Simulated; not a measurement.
Start from `O/C=C(\O)[SiH2]Cl` and change one atom or group (the configuration at the double bond changes too) to get `O/C=C(/O)[CH2][AlH2]`.

PBE0-D4/def2-TZVP geometries, multiplicity 1. Each molecule was computed in one conformer, which needn't be the lowest.

```tsv
property	`O/C=C(\O)[SiH2]Cl`
HOMO energy (ωB97M-V/def2-TZVPP) / eV	-8.83
HOMO–LUMO gap (B3LYP/def2-TZVPP) / eV	5.95
LUMO energy (PBE/def2-TZVPP) / eV	-1.15
LUMO energy (B3LYP/def2-TZVPP) / eV	-0.47
size of the dipole moment (B3LYP/def2-TZVPP) / D	0.26
LUMO energy (ωB97M-V/def2-TZVPP) / eV	1.61
```

Task: Give the same properties after the change, and the shifts. (Best estimate.)

Result: The calculation gave: 
| property | `O/C=C(/O)[CH2][AlH2]` | shift |
| --- | --- | --- |
| HOMO energy (ωB97M-V/def2-TZVPP) / eV | -8.63 | 0.20 |
| HOMO–LUMO gap (B3LYP/def2-TZVPP) / eV | 5.80 | -0.15 |
| LUMO energy (PBE/def2-TZVPP) / eV | -1.20 | -0.05 |
| LUMO energy (B3LYP/def2-TZVPP) / eV | -0.52 | -0.05 |
| size of the dipole moment (B3LYP/def2-TZVPP) / D | 0.83 | 0.57 |
| LUMO energy (ωB97M-V/def2-TZVPP) / eV | 1.40 | -0.21 |

Dipoles are sizes alone; their direction can turn.

B3LYP here is the variant with VWN-RPA as its local correlation; programs differ in this.

Positive LUMOs are unbound, so they and the gaps depend on the basis.

Wall-clock times of runs on species here (11 to 13 atoms): PBE0-D4/def2-TZVPP single point (2 runs), 3.4 to 4.2 s each; B97M-V/def2-TZVPP single point, 11 s; PBE0-D4/def2-TZVP relaxation (2 runs), 42 s to 2 min each; PBE0-D4/def2-TZVP vibrational analysis, 3.9 min. They ran on 4 threads of Arm Neoverse V1 or Arm Neoverse V2 (where recorded). Some hosts were shared, and the program was a development build.
